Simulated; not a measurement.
Harmonic frequencies (cm⁻¹) at PBE0-D4/def2-TZVP from the program: 45, 96, 302, 406, 426, 611, 611, 745, 852, 886, 1359, 1804, 2167, 2181, 2869.

Each molecule was computed in one conformer, which needn't be the lowest.

**Question.** Which molecule is it?
A. `O=[CH][GeH2][Cl]`
B. `C[O][Ge][Cl]`
C. `[Cl][GeH]1[CH2][O]1`
D. `B[SiH](F)I`

**Answer.** A.

Wall-clock times of runs on species here: PBE0-D4/def2-TZVP vibrational analysis (4 runs), 51 s to 2.3 min each. They ran on 2 threads of various AMD EPYC and Arm Neoverse processors (where recorded). Some shared hosts; development build.
